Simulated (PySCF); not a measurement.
# Core-level binding energies of Cu(NCMe)(SMe)

Cu(NCMe)(SMe), C3H6CuNS (singlet state).
Structure used (PBE0-D3(BJ)/def2-SVP), in Å, numbered top down from 1:
```xyz
12
C3H6CuNS angstrom
Cu     0.2684   -0.5791   -0.9089
N      0.2706   -0.5894    0.9546
C      0.2775   -0.6084    2.1102
C      0.2828   -0.6322    3.5570
H      0.7715   -1.5505    3.9134
H     -0.7491   -0.6079    3.9371
H      0.8280    0.2397    3.9465
S      0.3014   -0.6476   -3.0502
C     -0.4197    0.9678   -3.5098
H     -1.4487    1.0891   -3.1384
H     -0.4530    1.0216   -4.6087
H      0.1858    1.8143   -3.1518
```

Method: delta-SCF UKS SCAN, pcX-2 on the ionised atom (unc-x2c-TZVPall on a metal), pcseg-1 elsewhere, spin-free X2C in PySCF 2.14.0. Binding energies are ΔSCF values: E(core-ionised, relaxed orbitals) − E(ground state) at a fixed geometry, referred to the vacuum level.

Q: What binding energy does each computed site have?

A: 
```csv
atom(s),environment,level,binding energy (eV),2p1/2 (eV),above the level's lowest (eV),count
C9,carbon bonded to S and 3 H,C 1s,290.00,–,0.00,1
C4,carbon bonded to C and 3 H,C 1s,293.18,–,+3.18,1
Cu1,copper bonded to N and S,Cu 2p3/2,937.68,958.34,0.00,1
S8,sulfur bonded to C and Cu,S 1s,2474.58,–,0.00,1
```

Lowest listed C 1s: C9, bonded to S and 3 H. Highest, 3.18 eV above it: C4, bonded to C and 3 H.

Q: Which effective nuclear charge Zeff reproduces each element's mean 1s value in the hydrogen-like formula E = 13.606 eV × Zeff²?

A: C (Z = 6): mean 291.6 eV, Zeff = 4.63, Z − Zeff = 1.37; S (Z = 16): mean 2474.6 eV, Zeff = 13.49, Z − Zeff = 2.51. Means run over the listed sites, weighted by atom count.

Q: Which photon energy gives electrons from C 1s of C9 a kinetic energy of 50 eV, and what is their de Broglie wavelength?

A: hν = 290.00 + 50 = 340.00 eV, recoil neglected; λ = 12.264 Å/√(E/eV) = 1.73 Å.

The list is incomplete; no value stands for C 1s of C3 (hole states with ⟨S²⟩ of 1 or more are left out). Spin–orbit coupling isn't in the SCF: each 2p doublet comes from a relaxed spin-free hole plus a matrix of the shell (mean-field spin–orbit coupling and the ground-state 2p splitting), with 2p3/2 averaged over its two sublevels. 2p1/2 minus 2p3/2 (ligand field included): Cu 20.65 eV. Satellites of the metal's 2p lines aren't described. No level of nitrogen is listed. Geometry: PBE0-D3(BJ)/def2-SVP; no solvent, vibrations or thermal averaging. Metal 2p energies of this one-determinant scheme are less reliable than its 1s energies.

On an Arm Neoverse V1 with one thread, no GPU, shared host with 32 logical CPUs at a one-minute load of 21, this took 88 s and 0.59 GiB of memory at its peak.
